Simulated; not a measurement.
Geometry optimisation, RKS PBE-D4/STO-3G.

input.yaml

```yaml
crystal:
  periodic: [false, false, false]
  atoms:
    - { symbol: B, position_ang: [-2.2819, -1.0456, 0.802] }
    - { symbol: C, position_ang: [-1.0506, -1.3654, -0.0715] }
    - { symbol: Si, position_ang: [0.3373, -0.228, 0.3666] }
    - { symbol: C, position_ang: [0.66141, -0.2397, 2.28718] }
    - { symbol: Si, position_ang: [2.22311, -0.81697, -0.64733] }
    - { symbol: O, position_ang: [3.50987, 0.26025, -0.21874] }
    - { symbol: H, position_ang: [-2.27, -1.0768, 1.9727] }
    - { symbol: H, position_ang: [-3.285, -0.6347, 0.2478] }
    - { symbol: H, position_ang: [-1.2726, -1.2321, -1.1081] }
    - { symbol: H, position_ang: [-0.7527, -2.4119, 0.1564] }
    - { symbol: H, position_ang: [-0.02313, 1.18803, -0.00921] }
    - { symbol: H, position_ang: [-0.29524, 0.04708, 2.76346] }
    - { symbol: H, position_ang: [0.91372, -1.34342, 2.47701] }
    - { symbol: H, position_ang: [1.44168, 0.42444, 2.47447] }
    - { symbol: H, position_ang: [2.55755, -2.17689, -0.27365] }
    - { symbol: H, position_ang: [2.04186, -0.71181, -2.13001] }
    - { symbol: H, position_ang: [3.66822, 0.09387, 0.74938] }
basis:
  gaussian: { orbitals: STO-3G }
hamiltonian:
  xc: pbe
  dispersion: d4
relax:
  f_tol: 0.015
  max_steps: 40
```

Run as:

```bash
$ dft run input.yaml --threads 1 --pin off --max-ram 2048MiB --backend cpu --events-out ev --progress --plain --runs-dir out
```

Problem. Where does it end, and by what steps?

Solution. It converged. Limits of this set-up: minimal basis. After 30 steps the energy has fallen by 0.703 eV; H8 moved furthest, 0.98 Å.

```json
{"step": "0", "energy less start (eV)": "0.0000", "largest force component (eV/Å)": "3.371", "accepted": "yes"}
{"step": "2", "energy less start (eV)": "-0.5985", "largest force component (eV/Å)": "0.866", "accepted": "yes"}
{"step": "4", "energy less start (eV)": "-0.6162", "largest force component (eV/Å)": "0.529", "accepted": "no"}
{"step": "6", "energy less start (eV)": "-0.6926", "largest force component (eV/Å)": "0.100", "accepted": "yes"}
{"step": "8", "energy less start (eV)": "-0.6943", "largest force component (eV/Å)": "0.022", "accepted": "yes"}
{"step": "10", "energy less start (eV)": "-0.6950", "largest force component (eV/Å)": "0.127", "accepted": "yes"}
{"step": "12", "energy less start (eV)": "-0.6972", "largest force component (eV/Å)": "0.046", "accepted": "yes"}
{"step": "14", "energy less start (eV)": "-0.6927", "largest force component (eV/Å)": "0.328", "accepted": "no"}
{"step": "16", "energy less start (eV)": "-0.6984", "largest force component (eV/Å)": "0.024", "accepted": "yes"}
{"step": "18", "energy less start (eV)": "-0.6948", "largest force component (eV/Å)": "0.227", "accepted": "no"}
{"step": "20", "energy less start (eV)": "-0.7004", "largest force component (eV/Å)": "0.086", "accepted": "yes"}
{"step": "22", "energy less start (eV)": "-0.7015", "largest force component (eV/Å)": "0.055", "accepted": "yes"}
{"step": "24", "energy less start (eV)": "-0.7022", "largest force component (eV/Å)": "0.063", "accepted": "yes"}
{"step": "26", "energy less start (eV)": "-0.7025", "largest force component (eV/Å)": "0.026", "accepted": "yes"}
{"step": "28", "energy less start (eV)": "-0.7027", "largest force component (eV/Å)": "0.020", "accepted": "yes"}
{"step": "30", "energy less start (eV)": "-0.7028", "largest force component (eV/Å)": "0.014", "accepted": "yes"}
```

```xyz
17
Properties=species:S:1:pos:R:3
B -2.265 -0.780 0.437
C -1.044 -1.659 0.159
Si 0.282 -0.313 0.566
C 0.696 -0.406 2.404
Si 2.109 -0.650 -0.761
O 3.447 0.414 -0.441
H -2.661 -0.637 1.540
H -2.767 -0.156 -0.430
H -0.904 -1.995 -0.882
H -0.863 -2.494 0.857
H -0.282 1.011 0.308
H -0.207 -0.260 3.019
H 1.129 -1.384 2.673
H 1.423 0.374 2.688
H 2.510 -2.056 -0.644
H 1.767 -0.390 -2.153
H 3.754 0.109 0.499
```

Whether the end is a true minimum wasn't checked by a vibrational analysis.

Time of the run: 2.1 min on 1 thread of Arm Neoverse V2 (shared host), peak memory 0.16 GiB.
